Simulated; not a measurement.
**Halogen abstraction**

Start structure (GeSiH$_{6}$Cl, doublet), relaxed at PBE0-D4/def2-TZVP:

```
9
angstrom
Cl 0.2376 -0.7404 0.3562
Si 0.7973 -2.5163 1.2249
Ge -0.8571 2.7013 -1.3122
H 1.1196 -2.2631 2.6479
H 1.9863 -3.0354 0.5110
H -0.3293 -3.4707 1.1129
H -2.3117 2.9943 -0.9025
H 0.0931 3.7991 -0.8010
H -0.7359 2.5313 -2.8373
```

The step: SiH₃Cl ([SiH3][Cl]) + GeH₃ → GeH₃Cl ([Cl][GeH3]) + SiH₃; bonds formed: Cl1–Ge3; bonds broken: Cl1–Si2. Basis: def2-TZVPP and def2-QZVPP; cores frozen in the correlated methods; orbitals are unrestricted. Filled d shells of the heavier atoms are correlated. The def2 sets are not built for correlating such inner shells, so the correlated values are less sure here. Extrapolation: Hartree–Fock as exp(−7.88 √X), correlation as X^−2.97. Energies below are by CCSD(T) at an estimated basis limit (MP2 extrapolated from triple and quadruple zeta, plus CCSD(T) − MP2 in triple zeta).

Q: What are the electronic barrier and the energy of the step, from the start structure to the end structure? (Judge from chemistry; the value comes from the calculation.)

A: The calculation gives: Barrier 94.5 kJ/mol; step energy 47.6 kJ/mol (uphill); reverse barrier, their difference, 46.9 kJ/mol. Barrier and step energy count from the start structure, the reverse barrier from the end structure.

The saddle point: One imaginary mode of 305i cm⁻¹.
```tsv
pair	start (Å)	saddle (Å)	end (Å)
Cl1–Ge3	3.98	2.37	2.16
Cl1–Si2	2.05	2.47	3.87
```

Zero-point energy (harmonic, PBE0-D4): ZPE is 121.6 kJ/mol at the start and 119.7 kJ/mol at the saddle, so the barrier goes from 94.5 to 92.6 kJ/mol.

T1 diagnostic: at most 0.015. ⟨S²⟩ of the unrestricted Hartree–Fock references: 0.75 to 0.79 (a pure state has 0.75). The start structure is not quite a true minimum (one mode of 49i cm⁻¹). The end structure is not quite a true minimum (one mode of 56i cm⁻¹).

Radical steps of this kind take place in plasma deposition and etching.

Labels in which every atom is bracketed show which atoms are joined, not bond orders.

For scale, one of the runs: CCSD(T)/def2-TZVPP, 216 basis functions, launched by `dft run in.yaml --threads 8 --pin off --events-out ev --progress --plain --max-ram 19148MiB`. Hardware: 8 CPU threads of an Arm Neoverse V2, shared host. Wall time 2.8 min; peak host memory 7.8 GiB.
